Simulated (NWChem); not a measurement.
|  | SMILES | formula | geometry optimised at |
|---|---|---|---|
| A | [F][Zr]([F])([CH3])[F] | CH3F3Zr | PBE0/def2-SVP |
| B | [Br][ZrH3] | ZrH3Br | PBE0/def2-SVP |
| C | O[SiH](O)[SiH2]F | Si2H5O2F | PBE0/def2-SVP |
| D | [SiH3][PbH] | PbSiH4, singlet | PBE0/def2-SVP |

Q: Rank by dipole moment, lowest first, as NWChem gives it at PBE/def2-SVP; def2 core potentials past Kr. Flexible species stand in one conformer each, which need not be the lowest.

A: B (0.33 D), A (1.01 D), D (1.82 D), C (3.18 D)
